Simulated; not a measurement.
A geometry optimisation was started from the structure below. [C2H7OSi]− (intended: bonds 6 C–H, 2 C–Si, 1 H–Si, 1 O–Si), positions of C3 and O4 exchanged.

```xyz
11

C     -1.4468    -0.5468     0.0532
Si    -0.1176     0.8498     0.0065
C     -0.2593     1.9352     1.0842
O      1.5409    -0.1243     0.0082
H     -1.0491    -1.5363    -0.1668
H     -1.9004    -0.5943     1.0428
H     -2.2531    -0.3519    -0.6521
H     -0.1941     1.3159    -1.4273
H      1.6630    -0.6985     0.9264
H      2.3782     0.5706    -0.0492
H      1.6383    -0.8193    -0.8261
```
Charge -1, spin multiplicity 1.

### Question
Describe the outcome of relaxing it with PBE0/def2-TZVPD, restricted as run.

### Answer
After 52 energy evaluations the energy has fallen by 210.9 kcal/mol and it ends as a complex of C2H5Si + H2O (closest contact C3···H9 1.8 Å, total charge -1), SMILES O.[H]/[C-]=[SiH]\C. Against the start: No longer counted as bonds: Si2–O4 (1.92 → 4.08 Å), O4–H10 (1.09 → 3.45 Å). Newly counted as bonds: C3–H10 (3.18 → 1.10 Å). The end point (C1): minimum of the loosely bound pieces.

Final geometry:
```xyz
11

C     -2.3474    -0.1265    -0.1982
Si    -0.4568     0.1372    -0.3384
C      0.8306     0.0790     0.7733
O      3.5792     0.3056     0.2097
H     -2.6864    -0.9442    -0.8445
H     -2.6145    -0.3724     0.8329
H     -2.8995     0.7740    -0.4900
H     -0.2026     0.4646    -1.7813
H      2.5726     0.2825     0.4268
H      0.5630    -0.1695     1.8104
H      3.6618    -0.4302    -0.4009
```

Another start of this set ends 92.0 kcal/mol lower at this level (the intended structure, bonds 6 C–H, 2 C–Si, 1 H–Si, 1 O–Si; Cs). Which piece holds the charge is not read from the run. Distances between the pieces and their soft modes are only loosely converged. Bonds are judged by distance (1.2 times the sum of covalent radii, 1.32 for bridging hydrogen, 1.5 where pieces are held stiffly; atoms across a flat four-ring of two O, N, S or halogen bridges, and doubly bridged s-block atoms, are not joined).
